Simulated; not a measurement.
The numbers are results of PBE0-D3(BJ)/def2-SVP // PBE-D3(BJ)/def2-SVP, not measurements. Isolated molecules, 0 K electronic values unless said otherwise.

Reference species: cubic cage (HSiO1.5)7(methylSiO1.5) (neutral, multiplicity 1).

| Quantity | Value |
|---|---|
| LUMO | 0.56 eV |
| HOMO–LUMO gap | 9.39 eV |
| HOMO | -8.84 eV |

Changed species: cubic cage (HSiO1.5)7(vinylSiO1.5) (Y = vinyl; the reference has Y = methyl).

**Question.** Predict the effect on the LUMO, HOMO–LUMO gap and HOMO.

**Answer.** the LUMO falls by 1.17 eV, to -0.61 eV; the HOMO–LUMO gap decreases by 1.78 eV, to 7.61 eV; the HOMO rises by 0.62 eV, to -8.22 eV.
